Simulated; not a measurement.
`N[CH2][SnH2][NH2]` + `C#COC` → `C#C[O][SnH2][NH2]` + `CCN`  (formal exchange of groups at the Sn–C bond)

Isolated molecules relaxed with PBE0-D4/def2-TZVP; ΔE leaves out vibrations. CBS: MP2 limit from def2 TZ/QZ plus the TZ coupled-cluster correction, frozen cores. This one scheme is used for every species. Elements past krypton have def2 core potentials. For Sn outer-core shells are correlated without core-valence functions, which leaves a few kJ/mol of doubt a bond. Each species was taken in one conformer, which may not be the lowest.

`N[CH2][SnH2][NH2]`:

Cartesian coordinates in Å:
```
N 1.742 -0.458 0.102
C 0.560 -0.909 -0.623
Sn -1.171 -0.077 0.367
N -1.128 1.955 0.316
H 2.593 -0.726 -0.377
H 1.781 -0.871 1.025
H 0.464 -1.997 -0.739
H 0.572 -0.475 -1.626
H -2.654 -0.554 -0.343
H -1.098 -0.521 2.021
H -1.476 2.327 -0.559
H -0.185 2.306 0.435
```

`C#COC`:

```xyz
8

C     0.532    1.570   -1.265
C     0.587    0.507   -0.712
O     0.671   -0.644   -0.133
C    -0.383   -0.925    0.796
H     0.498    2.509   -1.762
H    -0.383   -0.184    1.598
H    -0.175   -1.915    1.196
H    -1.346   -0.918    0.282
```

`C#C[O][SnH2][NH2]`:

Cartesian coordinates in Å:
```
C 0.491 0.357 2.478
C 0.382 -0.481 1.618
O 0.259 -1.355 0.691
Sn -0.674 -0.712 -0.998
N 0.222 0.957 -1.632
H 0.604 1.055 3.270
H -0.394 -2.004 -2.057
H -2.255 -0.366 -0.497
H 1.187 0.835 -1.908
H 0.177 1.716 -0.964
```

`CCN`:

Cartesian coordinates in Å:
```
C 0.924 -0.543 0.032
C -0.493 -0.182 -0.385
N -1.059 0.995 0.254
H 1.280 -1.437 -0.490
H 0.978 -0.740 1.107
H 1.618 0.273 -0.192
H -1.162 -1.025 -0.184
H -0.529 -0.024 -1.468
H -0.484 1.808 0.067
H -1.072 0.876 1.260
```

| species | SCS-MP2/def2-QZVPP energy (Eh) |
| --- | --- |
| `N[CH2][SnH2][NH2]` | -365.97083 |
| `C#COC` | -191.53479 |
| `C#C[O][SnH2][NH2]` | -422.62061 |
| `CCN` | -134.93884 |

Question: Work out ΔE.

Answer: ΔE = (-422.62061) + (-134.93884) − (-365.97083) − (-191.53479) = -0.05383 Eh = -141.3 kJ/mol. CCSD(T)/CBS gives -139.5 kJ/mol.

Largest T1 diagnostic among the species: 0.014.

Wall times of runs on species here (8 to 12 atoms): MP2/def2-QZVPP single point (3 runs), 8.5 to 24 s each on 2 to 4 threads; PBE0-D4/def2-TZVP relaxation (4 runs), 7.5 to 95 s each on 2 to 4 threads; CCSD(T)/def2-QZVPP single point, 71 s on one NVIDIA H100 GPU, with 2 threads; PBE0-D4/def2-TZVP vibrational analysis (2 runs), 47 s to 2.8 min each on 2 to 4 threads. They ran on Arm Neoverse V1 or Arm Neoverse V2 (where recorded). Some hosts and some GPUs were shared, so the times are rough. The program was a development build.
